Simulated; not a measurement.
Correlation energies from several functionals, in hartree. Species: Os3+ [Xe] 4f14 5d5; Lr+ [Rn] 5f14 7s2; K+ [Ar]; As29+ [He] 2s2. Calculated with a radial shooting solver on a logarithmic mesh with Libxc functionals: non-relativistic Kohn-Sham, LDA (Slater exchange, Perdew-Wang correlation), spin-polarised, spherical densities, point nucleus. Every spin shell is full or empty, so the densities are truly spherical. Functionals are evaluated on that one density, not self-consistently.

functional     Os3+      Lr+        K+     As29+
PW92        -7.6541  -11.049   -1.4704  -0.47289
VWN5        -7.6865  -11.092   -1.4772  -0.47465
Wigner      -3.8673  -5.5409  -0.93948  -0.22114
Chachiyo    -7.5661  -10.939   -1.4444  -0.46905
PBE         -4.4702  -6.6548  -0.72331  -0.11148
PW91        -4.8035  -7.1171  -0.79133  -0.14853
AM05        -7.2114  -10.468   -1.3372  -0.41509
OP (B88)    -3.8817  -5.5968  -0.74882  -0.16771
TPSS        -4.4658  -6.6521  -0.72769  -0.11378
revTPSS     -4.5013  -6.7004  -0.74416  -0.11698
SCAN        -4.5050  -6.7325  -0.70963  -0.11998
B95         -5.5513  -8.3370  -0.84874  -0.20611

Cost: 4 timed runs behind this needed 0.07 to 0.31 s of wall time each, on one thread (processor not recorded).
